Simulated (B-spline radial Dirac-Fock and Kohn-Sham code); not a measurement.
**Scattering functions of Am⁺**

System: the Am⁺ ion, configuration [Rn] 5f8 (an excited configuration).

Calculated with an atomic code on a B-spline grid, using Dirac-Fock densities. f₀ is the Fourier transform of the spherical electron density, S the Waller-Hartree incoherent function, and s = sin θ/λ.

```tsv
s (Å⁻¹)	f₀	S
0	94.000	0.000
0.03	93.581	0.514
0.04	93.260	0.896
0.05	92.855	1.368
0.06	92.370	1.916
0.07	91.811	2.525
0.08	91.183	3.182
0.1	89.747	4.585
0.13	87.240	6.747
0.16	84.458	8.818
0.19	81.545	10.735
0.24	76.691	13.664
0.29	72.104	16.413
0.36	66.367	20.060
0.44	60.774	23.854
0.54	54.907	28.083
0.67	48.593	33.041
0.82	42.652	38.175
1.01	36.671	43.880
1.24	30.958	49.525
1.53	25.200	54.874
1.88	19.991	59.970
2.31	15.998	65.303
```

f₀ starts at the number of electrons, 94, and has fallen to half at s ≈ 0.71 Å⁻¹. The sum of ⟨r²⟩ over the electrons is 63.81 bohr².
